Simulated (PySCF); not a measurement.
# Electron correlation in Po (polonium, neutral)

[Xe] 4f14 5d10 6s1 6p4 6d1, one real determinant (an excited configuration). Computed with PySCF 2.14 in aug-cc-pVQZ-PP with ECP60MDF (7s7p5d3f2g, 92 functions), with scalar relativity through the core potential. Frozen: 5s2 5p6 5d10; 6 electrons correlated.

MP2 pair energies summed by pair of shells (mhartree):

| pair | energy | share (%) |
| --- | --- | --- |
| 6p-6p | -51.23 | 68.9 |
| 6p-6d | -13.35 | 18.0 |
| 6s-6p | -9.11 | 12.3 |
| 6s-6d | -0.67 | 0.9 |

Total MP2 correlation energy: -74.35 mhartree.

Same-spin part -22.23 and opposite-spin part -52.13 mhartree; SCS-MP2 scales them by 1/3 and 6/5 to -69.96 mhartree.

The reference is one real determinant that mixes LS terms of this configuration.

Spin-orbit coupling is strong in this species, so the high-spin LS determinant is a model state.
